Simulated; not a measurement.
Caution, from a PySCF single point (PBE0-D3(BJ)/def2-TZVPD) at this geometry: the highest occupied level lies above zero, so the state may not be bound. This triplet is an excited state, 1.23 eV above the relaxed singlet at the level frozen-core CCSD(T)/aug-cc-pVDZ // PBE0-D3(BJ)/def2-TZVPD (unnamed code).

A geometry relaxed with PBE0-D3(BJ)/def2-TZVPD in the unnamed code, charge -1, multiplicity 3:

```xyz
7

H     -2.0099    -0.0052    -0.6300
N      2.0222    -0.3941     0.2938
C     -1.1386     0.1892     0.0034
Al     0.4890    -0.7157    -0.7495
H     -1.3652    -0.1777     1.0101
H     -0.9964     1.2738     0.0566
C      2.9878    -0.2052     0.9299
```

Problem. Write the SMILES of this molecule.

Solution. `[C-]#[N+][Al-][CH3]`
